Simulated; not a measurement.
Reactions of `BN(C=C)[SiH2][SiH3]`.

Gas-phase electronic energies from the program, PBE0-D4/def2-TZVP geometries. CCSD(T)/CBS is the MP2 limit (def2-TZVPP, def2-QZVPP) plus CCSD(T) − MP2 in def2-TZVPP, frozen cores. This one scheme is used for every species, atoms too. DFT in def2-TZVPP. B3LYP here is the variant with VWN-RPA as its local correlation; programs differ in this. Open shells (•) are unrestricted, without spin–orbit coupling. Spin–orbit coupling would lower the free atoms: a little for B, C, Si. One conformer a species, not always the lowest.

```
                                                                         reaction  B3LYP-D4 (kJ/mol)  CCSD(T)/CBS(def2) (kJ/mol)
            `BN(C=C)[SiH2][SiH3]` + `C=C(N)S` → `C=C(N)S[SiH3]` + `BN([SiH3])C=C`                -60                         -64
                `BN(C=C)[SiH2][SiH3]` + `C1=CN1` → `C=CN1C=C1` + `BN[SiH2][SiH3]`                 -3                          -2
      `BN(C=C)[SiH2][SiH3]` + `O=CN[SiH3]` → `C=CN([SiH3])C=O` + `BN[SiH2][SiH3]`                  3                           4
                               `BN(C=C)[SiH2][SiH3]` → `BN([SiH3])C=C` + `[SiH2]`                232                         234
`BN(C=C)[SiH2][SiH3]` + `O[SiH2][AlH2]` → `[AlH2][SiH2]O[SiH3]` + `BN([SiH3])C=C`               -105                        -105
              `BN(C=C)[SiH2][SiH3]` + `OB(O)O` → `OB(O)O[SiH3]` + `BN([SiH3])C=C`                -89                         -90
              `BN(C=C)[SiH2][SiH3]` + `CC(N)S` → `CC(S)N[SiH3]` + `BN([SiH3])C=C`                -57                         -56
            `BN(C=C)[SiH2][SiH3]` + `O[SiH2]S` → `O[SiH2]S[SiH2][SiH3]` + `BNC=C`                -34                         -32
                           `BN(C=C)[SiH2][SiH3]` → B• + 2 C• + 10 H• + N• + 2 Si•               5766                        5729
                         `BN(C=C)[SiH2][SiH3]` + HCl → `[SiH3][SiH2]Cl` + `BNC=C`                -65                         -61
```

Largest T1 diagnostic: 0.015, for `O=CN[SiH3]`.

Wall-clock times of runs on species here (2 to 16 atoms): CCSD(T)/def2-QZVPP single point (3 runs), 0.95 to 11 s each on 2 threads, plus one NVIDIA H100 GPU for one of the runs; PBE0-D4/def2-TZVP vibrational analysis (16 runs), 0.9 s to 3.2 min each on 2 to 4 threads, plus one NVIDIA H100 GPU for 2 of the runs. They ran on various AMD EPYC and Arm Neoverse processors (where recorded). Some hosts and some GPUs were shared, so the times are rough. The program was a development build.
